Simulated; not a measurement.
Reactions of `[OH][GaH][Si](F)(F)F`.

Calculated with an electronic-structure code (gas phase, PBE0-D4/def2-TZVP geometries, no zero-point term in ΔE). CBS: MP2 limit from def2 TZ/QZ plus the TZ coupled-cluster correction, frozen cores. This one scheme is used for every species. Functionals use def2-TZVPP. For Ga outer-core shells are correlated without core-valence functions, which leaves a few kJ/mol of doubt a bond. Scalar relativity is left out up to krypton. Each species was taken in one conformer, which may not be the lowest.

```
                                                                          reaction  r2SCAN-D4 (eV)  HF/CBS(def2) (eV)  CCSD(T)/CBS(def2) (eV)
                      `[OH][GaH][Si](F)(F)F` + BH₃ → `B[Si](F)(F)F` + `[OH][GaH2]`            0.26               0.18                    0.26
                   `[OH][GaH][Si](F)(F)F` + CH₃SH → `CS[Si](F)(F)F` + `[OH][GaH2]`           -0.59              -0.60                   -0.54
                `[OH][GaH][Si](F)(F)F` + `C=CS` → `C=CS[Si](F)(F)F` + `[OH][GaH2]`           -0.49              -0.55                   -0.50
                   `[OH][GaH][Si](F)(F)F` + CH₃OH → `CO[Si](F)(F)F` + `[OH][GaH2]`           -1.15              -1.47                   -1.15
                     `[OH][GaH][Si](F)(F)F` + HCl → `[OH][GaH][Cl]` + `F[SiH](F)F`           -1.30              -1.61                   -1.31
                   `[OH][GaH][Si](F)(F)F` + CH₃OH → `C[O][GaH][OH]` + `F[SiH](F)F`           -0.59              -0.78                   -0.64
`[OH][GaH][Si](F)(F)F` + `F[Si](F)(F)S` → `F[Si](F)(F)S[Si](F)(F)F` + `[OH][GaH2]`           -0.52              -0.52                   -0.47
```

Largest T1 diagnostic: 0.015, for `[OH][GaH2]`.

Wall-clock times of runs on species here (2 to 10 atoms): PBE0-D4/def2-TZVPP single point (16 runs), 0.2 to 9 s each on 2 to 4 threads, plus one NVIDIA H100 GPU for 2 of the runs; PBE0-D4/def2-TZVP vibrational analysis (15 runs), 1.5 s to 5.5 min each on 2 to 4 threads, plus one NVIDIA H100 GPU for 2 of the runs. They ran on various AMD EPYC, Arm Neoverse and Intel Xeon processors (where recorded). Some hosts and some GPUs were shared, so the times are rough. The program was a development build.
